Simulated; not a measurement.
Reactions of C$_{3}$H$_{6}$BFSi, SMILES `C=C=C([SiH3])BF`.

Computed with an electronic-structure code on PBE0-D4/def2-TZVP structures; ΔE is electronic, products minus reactants. CCSD(T)/CBS adds triple-zeta CCSD(T) − MP2 to the extrapolated MP2 energy (def2 sets, frozen cores). This one scheme is used for every species, atoms too. Open shells (•) are unrestricted, without spin–orbit coupling. Spin–orbit coupling would lower the free atoms: a little for B, C, F, Si. For Ge, Se outer-core shells are correlated without core-valence functions, so the limit isn't a true one: a few kJ/mol of doubt a bond, and 10 to 20 or more in all where bonds break to atoms. Scalar relativity is left out up to krypton. Each species was taken in one conformer, which may not be the lowest.

Q: Order these by ΔE at CCSD(T)/CBS, lowest first. (Estimate.)
A. `C=C=C([SiH3])BF` → `C=CC1[SiH2]B1F`
B. `C=C=C([SiH3])BF` → B• + 3 C• + F• + 6 H• + Si•
C. `C=C=C([SiH3])BF` + `C[SeH]` → `C[Se]BF` + `C=C=C[SiH3]`
D. `C=C=C([SiH3])BF` + `[AlH2][CH2][GeH3]` → `FB[CH2][GeH3]` + `C=C=[C]([AlH2])[SiH3]`
E. `C=C=C([SiH3])BF` + `OCF` → `FBOCF` + `C=C=C[SiH3]`
F. `C=C=C([SiH3])BF` + `FCS[SiH3]` → `FBSCF` + `C=C=C([SiH3])[SiH3]`
G. `C=C=C([SiH3])BF` + HCl → `C=C=C([SiH3])Cl` + `BF`
H. `C=C=C([SiH3])BF` + trichlorosilane → `FB[Si](Cl)(Cl)Cl` + `C=C=C[SiH3]`

A: E (-95.8 kJ/mol), C (-34.2 kJ/mol), D (-14.3 kJ/mol), F (-1.5 kJ/mol), H (+69.7 kJ/mol), A (+86.8 kJ/mol), G (+113.9 kJ/mol), B (+4831.6 kJ/mol).

Largest T1 diagnostic: 0.014, for B•.

Wall-clock times of runs on species here (2 to 13 atoms): PBE0-D4/def2-TZVP relaxation (18 runs), 0.65 to 72 s each; PBE0-D4/def2-TZVP vibrational analysis (14 runs), 1.5 s to 3.4 min each. They ran on 2 to 4 threads of various AMD EPYC and Arm Neoverse processors (where recorded). Some hosts were shared, and the program was a development build.
